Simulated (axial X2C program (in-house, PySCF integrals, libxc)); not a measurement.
## Levels of NhH⁺ by electron attachment to NhH²⁺ (EOM-EA-CCSD)

Calculated with an axial X2C code built on PySCF integrals: two-component X2C with atomic mean-field Coulomb and Gaunt terms, Gaussian nuclei, basis Nh dyall-acv3z, H dyall-av3z with contracted cores.

R = 2.470 Å (near the PBE0 minimum at charge 1 of the determinant lowest at the starting distance; the state shown can have its own minimum elsewhere).

Hartree–Fock spinors of NhH²⁺ (one of each Kramers pair; a window near the gap, which can cut inner shells):

```json
{"ω": "1/2", "occupied": "yes", "ε (eV)": "-30.69", "character": "95% Nh d, 2% H s"}
{"ω": "3/2", "occupied": "yes", "ε (eV)": "-30.55", "character": "99% Nh d"}
{"ω": "5/2", "occupied": "yes", "ε (eV)": "-30.35", "character": "100% Nh d"}
{"ω": "1/2", "occupied": "yes", "ε (eV)": "-28.88", "character": "80% Nh s, 8% H s, 6% H p"}
{"ω": "1/2", "occupied": "no", "ε (eV)": "-17.41", "character": "69% H s, 14% Nh p, 8% Nh s"}
{"ω": "1/2", "occupied": "no", "ε (eV)": "-12.21", "character": "84% Nh p, 7% H p, 5% H s"}
{"ω": "3/2", "occupied": "no", "ε (eV)": "-9.12", "character": "82% Nh p, 15% H p"}
{"ω": "1/2", "occupied": "no", "ε (eV)": "-8.51", "character": "67% Nh p, 20% H p, 4% Nh d"}
{"ω": "1/2", "occupied": "no", "ε (eV)": "-6.55", "character": "53% H s, 33% Nh s, 6% Nh p"}
{"ω": "1/2", "occupied": "no", "ε (eV)": "-6.14", "character": "40% Nh d, 40% H p, 16% Nh p"}
```

Levels of NhH⁺ obtained by attaching an electron to NhH²⁺:

| Ω | binding energy (eV) | above lowest (cm⁻¹) | attached spinor | one-particle weight |
| --- | --- | --- | --- | --- |
| 1/2 | 18.291 | 0 | 71% H sσ, 12% Nh pσ, 7% Nh sσ | 0.96 |
| 1/2 | 12.865 | 43763 | 66% Nh pπ, 20% Nh pσ | 0.94 |
| 3/2 | 9.762 | 68791 | 83% Nh pπ, 14% H pπ | 0.96 |

This point took 18 s on 1 thread of Arm Neoverse V1 (shared host).

Reference electrons by ω block (each with its −ω partner): 1/2: 29, 3/2: 17, 5/2: 8, 7/2: 2. 12 electrons of NhH²⁺ correlated (inner shells frozen), 92 natural virtual spinors (a truncated set); levels can be off by some tenths of an eV. Roots sought by Ω: (1/2: 5, 3/2: 4, 5/2: 2, 7/2: 1); the list ends where they run out and leaves out roots under 60 % one-particle weight. The solver can skip a root, and states that need a further excitation, which the method places far too high, are missing though they may lie low or lowest. T1 of the reference 0.012 (Lee–Taylor). The reference was not checked to be the lowest state of its species. Number of frozen shells: Nh 6 s, 5 p, 3 d, 2 f; H none.
